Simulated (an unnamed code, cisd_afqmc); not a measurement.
Species: BeCl, charge 1, singlet. BeCl+ (SMILES [Be+][Cl]).
B3LYP-D3(BJ)/def2-TZVP minimum from the unnamed code:
```xyz
2

Be     0.0000     0.0000    -1.3984
Cl     0.0000     0.0000     0.3290
```
Charge +1, spin multiplicity 1.

Total energies in def2-TZVPP, 8 correlated electrons, 6 frozen orbitals. Open shells are spin-unrestricted; no spin-orbit coupling. Correlated methods leave the cores frozen. No relativity. AFQMC is phaseless with a CISD trial state; ± is one standard error, without the phaseless bias. Outlying blocks are dropped, and bars are widened where a walk drifts. Over all cases where full CI ran beside it in this data, AFQMC minus full CI had a median of +0.1 mEh and passed +0.4 mEh in a tenth of the cases. The spin of BeCl+ ([Be+][Cl], singlet) was assumed, and the state is the lowest solution found for it.

The bar of a AFQMC/CISD walk is widened from 0.40 to 0.52 mEh (rounded up to 0.6 mEh in the table), since its error had not levelled off in the blocking analysis, or few joins of blocks were possible.

| method | program | energy (Eh) | minus CCSDTQ (mEh) |
|---|---|---|---|
| HF | unnamed code | -473.86419 | 233.61 |
| MP2 | unnamed code | -474.07022 | 27.58 |
| CCSD | unnamed code | -474.08714 | 10.65 |
| CCSD(T) | unnamed code | -474.09676 | 1.04 |
| CCSDT(Q) | unnamed code | -474.09780 | 0.00 |
| CCSDTQ | unnamed code | -474.09780 | 0.00 |
| AFQMC/CISD | cisd_afqmc | -474.0985 ± 0.0006 | -0.7 ± 0.6 |

Rough core times of the unnamed code's runs on a shared machine: CCSD(T) under 20 s, CCSDT(Q) under 20 s, CCSDTQ 6 min.
